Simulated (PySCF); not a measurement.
Isomers of C8H9N.

All values: PBE0/pcSseg-1 (PySCF) at GFN2-xTB geometries, gas phase, one conformer each.

Question: Rank by HOMO–LUMO gap, lowest first.
A. `[cH:1]1[cH:2][c:3]([CH:4]2[CH2:5][CH2:6]2)[cH:7][cH:8][n:9]1` with C2–C3–C4–C5 -35°
B. `[CH2:1]=[C:2]([CH3:3])[c:4]1[cH:5][cH:6][n:7][cH:8][cH:9]1` with C1–C2–C4–C5 146°
C. `[CH2:1]=[N:2][c:3]1[cH:4][cH:5][cH:6][c:7]([CH3:8])[cH:9]1` with C1–N2–C3–C4 -47°
D. `[CH2:1]=[CH:2][c:3]1[cH:4][cH:5][cH:6][cH:7][c:8]1[NH2:9]` with C1–C2–C3–C4 32° (2-vinylaniline)
E. `[CH2:1]=[C:2]1[CH2:3][C@@H:4]1[n:5]1[cH:6][cH:7][cH:8][cH:9]1` with C3–C4–N5–C6 -126°
F. `C=C(C)C#C[C@H](C)C#N`

Answer: D (5.08 eV), C (5.48 eV), E (5.72 eV), B (5.96 eV), F (6.25 eV), A (6.62 eV).

Question: Rank by HOMO energy, lowest first.
A. `[CH2:1]=[C:2]1[CH2:3][C@@H:4]1[n:5]1[cH:6][cH:7][cH:8][cH:9]1` with C3–C4–N5–C6 -126°
B. `[CH2:1]=[CH:2][c:3]1[cH:4][cH:5][cH:6][cH:7][c:8]1[NH2:9]` with C1–C2–C3–C4 32° (2-vinylaniline)
C. `[CH2:1]=[C:2]([CH3:3])[c:4]1[cH:5][cH:6][cH:7][cH:8][n:9]1` with C1–C2–C4–C5 5°
D. `[H]/[N:2]=[CH:3]/[C@@H:4]1[C@H:5]2[C@H:6]([CH3:7])[C@:8]12[C:9]#[CH:10]` with N2–C3–C4–C5 -147°
E. `C=C(C#C[C@@H](C#N)C)C`
F. `[CH2:1]=[N:2][c:3]1[cH:4][cH:5][cH:6][c:7]([CH3:8])[cH:9]1` with C1–N2–C3–C4 -47°

Answer: E (-7.13 eV), D (-6.91 eV), C (-6.78 eV), F (-6.52 eV), A (-6.03 eV), B (-5.85 eV).

Question: Rank by dipole moment, lowest first.
A. `C=C(C)C#C[C@H](C)C#N`
B. `[CH2:1]=[C:2]1[CH2:3][C@@H:4]1[n:5]1[cH:6][cH:7][cH:8][cH:9]1` with C3–C4–N5–C6 -126°
C. `[CH3:1]/[N:2]=[CH:3]\[C:4]1=[CH:5][C@@H:6]2[CH:7]=[CH:8][C@H:9]12` with N2–C3–C4–C5 -4°
D. `[CH2:1]=[C:2]([CH3:3])[c:4]1[cH:5][cH:6][cH:7][cH:8][n:9]1` with C1–C2–C4–C5 5°
E. `[CH2:1]=[N:2][c:3]1[cH:4][cH:5][cH:6][c:7]([CH3:8])[cH:9]1` with C1–N2–C3–C4 -47°
F. `[cH:1]1[cH:2][c:3]([CH:4]2[CH2:5][CH2:6]2)[cH:7][cH:8][n:9]1` with C2–C3–C4–C5 -35°

Answer: E (1.22 D), D (1.74 D), B (2.14 D), C (2.32 D), F (3.06 D), A (3.67 D).

All values together:

| SMILES | μ (D) | HOMO (eV) | LUMO (eV) | lowest IAO charge (e) | highest IAO charge (e) | lowest Hirshfeld charge (e) | highest Hirshfeld charge (e) |
| --- | --- | --- | --- | --- | --- | --- | --- |
| C=Nc1cccc(C)c1 | 1.22 | -6.52 | -1.04 | -0.425 (C) | +0.156 (H) | -0.132 (N) | +0.055 (H) |
| C=Cc1ccccc1N | 1.71 | -5.85 | -0.77 | -0.509 (N) | +0.268 (H) | -0.193 (N) | +0.130 (H) |
| [H]/N=C/[C@@H]1[C@H]2[C@H](C)[C@@]21C#C | 2.30 | -6.91 | -0.41 | -0.435 (N) | +0.253 (H) | -0.230 (N) | +0.114 (H) |
| C=C(C)c1ccncc1 | 2.63 | -7.21 | -1.26 | -0.425 (C) | +0.157 (H) | -0.168 (N) | +0.051 (H) |
| C=C(C)c1ccccn1 | 1.74 | -6.78 | -1.23 | -0.419 (C) | +0.163 (H) | -0.137 (N) | +0.063 (C) |
| C=Cc1cnccc1C | 2.74 | -6.94 | -1.15 | -0.430 (C) | +0.159 (H) | -0.169 (N) | +0.051 (H) |
| C=C1C[C@@H]1n1cccc1 | 2.14 | -6.03 | -0.31 | -0.316 (C) | +0.170 (H) | -0.103 (C) | +0.058 (H) |
| C/N=C/c1ccccc1 | 1.11 | -6.96 | -1.23 | -0.301 (C) | +0.170 (H) | -0.137 (N) | +0.051 (H) |
| C=C(C)C#C[C@H](C)C#N | 3.67 | -7.13 | -0.88 | -0.418 (C) | +0.194 (H) | -0.224 (N) | +0.089 (C) |
| c1cc(C2CC2)ccn1 | 3.06 | -7.24 | -0.62 | -0.289 (N) | +0.155 (H) | -0.173 (N) | +0.052 (H) |
| C/C=C/c1ccncc1 | 3.27 | -6.96 | -1.38 | -0.422 (C) | +0.156 (H) | -0.170 (N) | +0.051 (H) |
| C/N=C\C1=C[C@@H]2C=C[C@H]12 | 2.32 | -6.84 | -1.50 | -0.314 (C) | +0.155 (H) | -0.154 (N) | +0.051 (H) |

Conformers: `[CH2:1]=[N:2][c:3]1[cH:4][cH:5][cH:6][c:7]([CH3:8])[cH:9]1` with C1–N2–C3–C4 -47°; `[CH2:1]=[CH:2][c:3]1[cH:4][cH:5][cH:6][cH:7][c:8]1[NH2:9]` with C1–C2–C3–C4 32°; `[H]/[N:2]=[CH:3]/[C@@H:4]1[C@H:5]2[C@H:6]([CH3:7])[C@:8]12[C:9]#[CH:10]` with N2–C3–C4–C5 -147°; `[CH2:1]=[C:2]([CH3:3])[c:4]1[cH:5][cH:6][n:7][cH:8][cH:9]1` with C1–C2–C4–C5 146°; `[CH2:1]=[C:2]([CH3:3])[c:4]1[cH:5][cH:6][cH:7][cH:8][n:9]1` with C1–C2–C4–C5 5°; `[CH2:1]=[CH:2][c:3]1[cH:4][n:5][cH:6][cH:7][c:8]1[CH3:9]` with C1–C2–C3–C4 -33°; `[CH2:1]=[C:2]1[CH2:3][C@@H:4]1[n:5]1[cH:6][cH:7][cH:8][cH:9]1` with C3–C4–N5–C6 -126°; `[CH3:1]/[N:2]=[CH:3]/[c:4]1[cH:5][cH:6][cH:7][cH:8][cH:9]1` with N2–C3–C4–C5 1°; `[cH:1]1[cH:2][c:3]([CH:4]2[CH2:5][CH2:6]2)[cH:7][cH:8][n:9]1` with C2–C3–C4–C5 -35°; `[CH3:1]/[CH:2]=[CH:3]/[c:4]1[cH:5][cH:6][n:7][cH:8][cH:9]1` with C2–C3–C4–C5 179°; `[CH3:1]/[N:2]=[CH:3]\[C:4]1=[CH:5][C@@H:6]2[CH:7]=[CH:8][C@H:9]12` with N2–C3–C4–C5 -4°.

Run times: 12 timed runs behind this (PBE0/pcSseg-1 NMR shielding; inputs of 18 atoms) took 16 s to 1.9 min of wall time each (median 34 s), on one thread of Arm Neoverse N1 (where recorded). Some hosts were shared, so the times are rough.
